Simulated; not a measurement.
Reactions of ClH7N2O2Si2 (`N[SiH](O)O[SiH](N)Cl`).

Computed with an electronic-structure code on PBE0-D4/def2-TZVP structures; ΔE is electronic, products minus reactants. CCSD(T)/CBS is the MP2 limit (def2-TZVPP, def2-QZVPP) plus CCSD(T) − MP2 in def2-TZVPP, frozen cores. This one scheme is used for every species. DFT in def2-TZVPP. For Ge outer-core shells are correlated without core-valence functions, which leaves a few kJ/mol of doubt a bond. Scalar relativity is left out up to krypton. One conformer a species, not always the lowest.

```csv
reaction,CCSD/CBS(def2) (eV),r2SCAN-D4 (eV),ωB97X-V (eV)
`N[Si@H](Cl)O[Si@@H](N)O` + CH₃OH → `CO[SiH](N)O` + `N[SiH](O)Cl`,0.21,0.18,0.18
`N[Si@H](Cl)O[Si@@H](N)O` → `N[SiH](O)Cl` + `N[Si]O`,2.82,2.88,2.84
`N[Si@H](Cl)O[Si@@H](N)O` + `N[SiH2]N` → `N[SiH2]N[SiH](N)O` + `N[SiH](O)Cl`,0.51,0.45,0.46
`N[Si@H](Cl)O[Si@@H](N)O` + `N[SiH](N)F` → `N[Si@H](O)N[Si@@H](N)F` + `N[SiH](O)Cl`,0.56,0.49,0.51
`N[Si@H](Cl)O[Si@@H](N)O` + `C=C` → `C=C[SiH](N)Cl` + `N[SiH](O)O`,1.28,1.24,1.24
`N[Si@H](Cl)O[Si@@H](N)O` + `BO` → `N[SiH](O)BO` + `N[SiH](O)Cl`,1.79,1.74,1.72
`N[Si@H](Cl)O[Si@@H](N)O` + H₂O → `N[Si@H](O)O[Si@@H](N)O` + HCl,-0.06,-0.07,-0.08
`N[Si@H](Cl)O[Si@@H](N)O` + `O[SiH3]` → `N[SiH](Cl)O[SiH3]` + `N[SiH](O)O`,0.01,0.01,0.01
`N[Si@H](Cl)O[Si@@H](N)O` + `[NH2][GeH2][OH]` → `[NH2][GeH2][O][SiH](N)Cl` + `N[SiH](O)O`,-0.09,-0.12,-0.13
`N[Si@H](Cl)O[Si@@H](N)O` + `C=C` → `C=C[Si@@H](N)O[Si@H](N)Cl` + H₂O,1.11,1.12,1.10
```

Task: Give the CCSD(T)/CBS values in the same order. (An estimate is asked.)

Result: the program gave: 0.20, 2.80, 0.47, 0.52, 1.25, 1.76, -0.05, 0.01, -0.12, 1.08 eV.

Largest T1 diagnostic: 0.014, for `BO`.

Wall-clock times of runs on species here (2 to 17 atoms): PBE0-D4/def2-TZVPP single point (22 runs), 0.2 to 25 s each on 2 to 4 threads, plus one NVIDIA H100 GPU for 7 of the runs; PBE0-D4/def2-TZVP vibrational analysis (15 runs), 0.8 s to 2.9 min each on 2 to 4 threads, plus one NVIDIA H100 GPU for one of the runs. They ran on AMD EPYC 7R13 or Arm Neoverse V1 (where recorded). Some hosts and some GPUs were shared, so the times are rough. The program was a development build.
